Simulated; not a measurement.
One geometry of trans-[Co(H2O)2(CN)4]- (C4H4CoN4O2⁻), several levels of theory.

```yaml
crystal:
  periodic: [false, false, false]
  atoms:
    - {symbol: Co, position_ang: [-0.000177, -0.000265, 0.000236]}
    - {symbol: O, position_ang: [0.011191, 0.085545, 2.002548]}
    - {symbol: H, position_ang: [-0.967669, 0.004545, 2.113904]}
    - {symbol: H, position_ang: [0.164503, 1.060150, 2.062400]}
    - {symbol: O, position_ang: [-0.008900, -0.088060, -2.002469]}
    - {symbol: H, position_ang: [-0.159568, -1.063358, -2.060681]}
    - {symbol: H, position_ang: [0.970228, -0.005266, -2.111370]}
    - {symbol: C, position_ang: [1.900313, -0.057227, -0.164810]}
    - {symbol: N, position_ang: [3.034579, -0.084207, -0.493873]}
    - {symbol: C, position_ang: [-1.900821, 0.058612, 0.166416]}
    - {symbol: N, position_ang: [-3.034695, 0.088880, 0.496539]}
    - {symbol: C, position_ang: [0.073360, 1.905551, 0.073955]}
    - {symbol: N, position_ang: [0.132841, 3.054002, 0.344329]}
    - {symbol: C, position_ang: [-0.076108, -1.905981, -0.075619]}
    - {symbol: N, position_ang: [-0.139069, -3.052913, -0.351496]}
basis:
  gaussian: {orbitals: def2-TZVPD, initial_orbitals: start.molden}
total_charge: -1
hamiltonian: {xc: {name: r2SCAN0}, dispersion: d4}
scf: {omitted_lower_state_checks: [starts]}
output: {orbitals: {seedname: orbitals}}
```

The file start.molden holds the orbitals of an earlier run on this structure, at another level or in another basis.

```sh
$ dft run in.yaml --threads 4 --pin off --events-out ev --progress --plain --max-ram 9574MiB
```

Shortened log:

```
Functional definition: r2SCAN0
2549 factors; their error is unknown
mean field evaluation 1: about -51889.5103 eV, gradient 1.1e1 eV
mean field evaluation 2: about -51889.6124 eV, gradient 1.3e-1 eV
mean field evaluation 4: about -51889.8296 eV, gradient 6.0e-4 eV
mean field -51889.82957264 eV, -1906.9160646048 hartree, gradient 1.9e-5 eV, S^2 0.000000; 0 other end points of the search recorded, 0 dependent functions left out
reference -51889.82959679 eV, -1906.9160654921 hartree; 50, 50 occupied and 410, 410 virtual orbitals, 2549 factors
Total energy: -51890.00059372 eV, -1906.9223495135 hartree
Checks for a lower state left out: starts
```

Hardware: 4 threads of AMD EPYC 7R43 on a shared host. Wall time 66 s, peak host memory 2.5 GiB.

As the first input, with `gaussian: {orbitals: def2-SVPD, initial_orbitals: start.molden}`, `hamiltonian: {xc: pbe}`, `correlation: {method: rpa}` and without the key `output` (abridged; 34 s):

```
Functional definition: PBE
mean field -51859.75178808 eV, -1905.8107264096 hartree, gradient 6.1e-6 eV, S^2 0.000000
15 core orbitals not correlated: weight in the atoms' cores, before any rotation towards them, 1.000 or more for the frozen orbitals, at most 0.000 for the correlated occupied ones
Total energy: -51839.09544715 eV, -1905.0516198819 hartree
Checks for a lower state left out: starts
```

The first input with `hamiltonian: {xc: r2scan, dispersion: d4}`, `output: {forces: true, orbitals: {seedname: orbitals}}` (abridged; 42 s):

```
Functional definition: r2SCAN
mean field -51894.70544660 eV, -1907.0952496678 hartree, gradient 2.3e-5 eV, S^2 0.000000
Total energy: -51894.85218607 eV, -1907.1006422440 hartree
Atom 0 force    -0.002682    -0.001063    -0.000111 eV/Å
Atom 1 force    -0.483340     0.514854    -0.092344 eV/Å
Atom 2 force     0.501797    -0.020005     0.039142 eV/Å
Atom 3 force    -0.013001    -0.499493     0.062939 eV/Å
Atom 4 force     0.486866    -0.512553     0.095233 eV/Å
Atom 5 force     0.009646     0.502024    -0.064281 eV/Å
Atom 6 force    -0.506872     0.020574    -0.042297 eV/Å
Atom 7 force     1.753729    -0.043758    -0.466203 eV/Å
Atom 8 force    -1.762334     0.040464     0.517966 eV/Å
Atom 9 force    -1.749644     0.049272     0.466830 eV/Å
Atom 10 force     1.762742    -0.048181    -0.519351 eV/Å
Atom 11 force     0.086751     1.773609     0.375666 eV/Å
Atom 12 force    -0.090950    -1.788548    -0.425471 eV/Å
Atom 13 force    -0.091656    -1.767519    -0.382416 eV/Å
Atom 14 force     0.098947     1.780321     0.434698 eV/Å
Dipole moment:     0.003033    -0.002114     0.003621 e Å
Checks for a lower state left out: starts
```

First input, but with `gaussian: {orbitals: 6-31G, initial_orbitals: start.molden}`, `hamiltonian: {xc: hf}` (abridged; 5.5 s):

```
Functional definition: HF
mean field -51762.98127821 eV, -1902.2544757652 hartree, gradient 1.5e-5 eV, S^2 0.000000
Total energy: -51762.98127821 eV, -1902.2544757652 hartree
Checks for a lower state left out: starts
```

The first input with `gaussian: {orbitals: def2-SVPD, initial_orbitals: start.molden}`, `hamiltonian: {xc: pbe, dispersion: d4}` (abridged; 10 s):

```
Functional definition: PBE
mean field -51859.75187230 eV, -1905.8107295048 hartree, gradient 1.4e-5 eV, S^2 0.000000
Total energy: -51860.27908987 eV, -1905.8301043930 hartree
Checks for a lower state left out: starts
```

As the first input, with `gaussian: {orbitals: def2-SVPD, initial_orbitals: start.molden}`, `hamiltonian: {xc: pbe0, dispersion: d4}` (abridged; 20 s):

```
Functional definition: PBE0
mean field -51858.21638587 eV, -1905.7543014190 hartree, gradient 1.4e-5 eV, S^2 0.000000
Total energy: -51858.67344091 eV, -1905.7710978820 hartree
Checks for a lower state left out: starts
```

As the first input, with `hamiltonian: {xc: pbe0, dispersion: d4}` (abridged; 55 s):

```
Functional definition: PBE0
mean field -51878.80474060 eV, -1906.5109095000 hartree, gradient 1.8e-5 eV, S^2 0.000000
Total energy: -51879.26179908 eV, -1906.5277060897 hartree
Checks for a lower state left out: starts
```

Geometry: PBE-D4/def2-SVP.

The 6-31G sets use Cartesian d functions. Correlated methods freeze 15 core orbitals; core or outer-core shells of Co are correlated, in sets that lack core-valence functions. The restricted singlet is unstable towards broken spin symmetry in Hartree–Fock (as tested in another run); at r2SCAN0-D4/def2-TZVPD, RPA@PBE/def2-SVPD, r2SCAN-D4/def2-TZVPD, HF/6-31G and others this wasn't settled.
